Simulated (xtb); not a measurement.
xtb was given this input:
```
$ xtb mol.xyz --gfn 2 --uhf 2 --json

# file mol.xyz
2

S     -0.00000000    -0.00000000    -0.95002097
S      0.00000000     0.00000000     0.95002097
```

Question: What does this run give for the total energy, partial charges in atom order, dipole moment?

Answer: 
- total energy = -6.4765 Eh
- partial charges in atom order = S1 0.00, S2 0.00
- dipole moment = 0.00 D
